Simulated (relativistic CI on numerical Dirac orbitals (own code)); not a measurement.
# Inner-shell lines of Rb XXIV

These numbers are calculated, not measured: Dirac-Coulomb-Breit CI, KLI orbitals optimised for each configuration, model QED, unscaled Slater integrals (own radial code, finite nucleus).

Configurations in the expansion (outside the closed core 1s2 2p6): 2s2.3s2.3p2, 2s.3s2.3p3, 2s.3s2.3p2.4p, 2s.3s.3p3.4p, 2s2.3s.3p3, 2s.3s.3p4. Levels of other configurations are missing.

The table holds the strongest lines. The upper levels have an inner-shell vacancy. Auger decay, open to those above the ionisation limit, is not computed, and radiative decays to configurations outside the model are missing too. Absolute energies can be off by a few tenths of a per cent, so close lines can change order. LS names give the leading component, which can be well under half, for lower levels too. Brackets number the levels in order of energy.

```csv
λ (Å),Upper,Lower,A (s⁻¹),gA (s⁻¹)
6.18254,2s.3s.3p4 1D_2 [35],2s2.3s.3p3 1D°_2 [14],1.80e+13,9.01e+13
6.17806,2s.3s2.3p3 1D°_2 [21],2s2.3s2.3p2 1D_2 [4],1.44e+13,7.22e+13
6.17296,2s.3s.3p4 3P_2 [29],2s2.3s.3p3 3D°_3 [9],2.26e+13,1.13e+14
6.16533,2s.3s.3p4 3D_3 [34],2s2.3s.3p3 3P°_2 [12],1.06e+13,7.41e+13
6.15995,2s.3s.3p4 3P_2 [29],2s2.3s.3p3 3D°_2 [8],2.02e+13,1.01e+14
6.15366,2s.3s.3p4 1P_1 [38],2s2.3s.3p3 1D°_2 [14],2.14e+13,6.43e+13
6.14726,2s.3s2.3p3 3D°_2 [18],2s2.3s2.3p2 3P_1 [2],1.26e+13,6.31e+13
6.14641,2s.3s2.3p3 3D°_3 [20],2s2.3s2.3p2 3P_2 [3],1.02e+13,7.17e+13
6.14498,2s.3s.3p4 3P_1 [30],2s2.3s.3p3 3D°_1 [7],3.39e+13,1.02e+14
6.14169,2s.3s2.3p3 3D°_1 [19],2s2.3s2.3p2 3P_1 [2],2.34e+13,7.01e+13
6.14125,2s.3s.3p4 5P_3 [26],2s2.3s.3p3 5S°_2 [6],1.65e+13,1.16e+14
6.14121,2s.3s2.3p3 3S°_1 [17],2s2.3s2.3p2 3P_0 [1],2.18e+13,6.55e+13
6.13805,2s.3s2.3p3 1D°_2 [21],2s2.3s2.3p2 3P_2 [3],2.64e+13,1.32e+14
6.13392,2s.3s2.3p3 3P°_2 [24],2s2.3s2.3p2 1D_2 [4],2.10e+13,1.05e+14
6.13369,2s.3s.3p4 3S_1 [36],2s2.3s.3p3 3P°_2 [12],2.15e+13,6.44e+13
6.1301,2s.3s.3p4 3D_3 [34],2s2.3s.3p3 3D°_3 [9],2.21e+13,1.54e+14
6.12729,2s.3s2.3p3 1P°_1 [25],2s2.3s2.3p2 1D_2 [4],2.78e+13,8.33e+13
6.1219,2s.3s.3p4 5P_2 [27],2s2.3s.3p3 5S°_2 [6],1.80e+13,9.01e+13
6.12119,2s.3s.3p4 3D_2 [32],2s2.3s.3p3 3D°_2 [8],1.32e+13,6.61e+13
4.89202,2s.3s2.3p2.4p 3D°_3 [60],2s2.3s2.3p2 3P_2 [3],9.86e+12,6.90e+13
```

Timing: the calculation behind this took 0.59 s of wall time on one thread (processor not recorded).
